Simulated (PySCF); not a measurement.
How does the mean 1H shielding change from PBE0/STO-3G to PBE0/def2-TZVP?

PySCF (NMR shieldings with GIAOs, density fitting), isolated neutral molecules in closed-shell states, PBE0-D3(BJ)/def2-SVP geometries kept fixed through all settings. Basis functions per molecule: 38–49 in STO-3G, 215–302 in def2-TZVP.

Mean 1H shielding (ppm):

```tsv
molecule	PBE0/STO-3G	PBE0/def2-TZVP
CNc1ccccc1	28.08	26.36
C#CS(F)(F)(F)(F)F	29.98	28.92
Cc1ccccc1N	28.53	27.01
CCc1ccccn1	28.35	?
CCc1cccnc1	28.29	26.94
CC(C)CCl	31.41	29.94
C[Si](C)(C)Cl	32.20	31.14
NCc1ccccc1	28.17	26.46
```

Predict the missing value of `CCc1ccccn1` from the other molecules.

The basis change moves the other 7 molecules by -1.41 ppm on average (standard deviation 0.27), which puts `CCc1ccccn1` at 28.35 − 1.41 = 26.94 ppm. A straight line through the pairs, y = 1.108x − 4.60, gives 26.81 ppm. The run gave 27.00 ppm: the mean change misses by 0.06, the line by 0.19 ppm.

Which of the two rules would one have trusted beforehand?

Leaving out each listed molecule in turn and predicting it from the rest, the mean change misses by 0.256 ppm on average and the line by 0.224; so neither has a clear lead.

Is the change the same for all, and does it alter the order of the molecules?

Among the 7 molecules with both values given it runs from -1.72 ppm for `CNc1ccccc1` to -1.06 ppm for `C#CS(F)(F)(F)(F)F`; `CCc1ccccn1` moves by -1.35 ppm, inside this range. The change is of one sign for all of them. No pair among the 7 changes order.

Neither level serves as a reference here, and other classes of molecule may behave otherwise.

Wall-clock times with 9 to 17 atoms in the input: PBE0/STO-3G NMR shielding (8 runs), 2.8 to 5.2 s each; PBE0/def2-TZVP NMR shielding (8 runs), 23 to 62 s each. They ran on one thread of Arm Neoverse V1 (where recorded). This isn't a like-for-like benchmark. Some hosts were shared, so the times are rough.
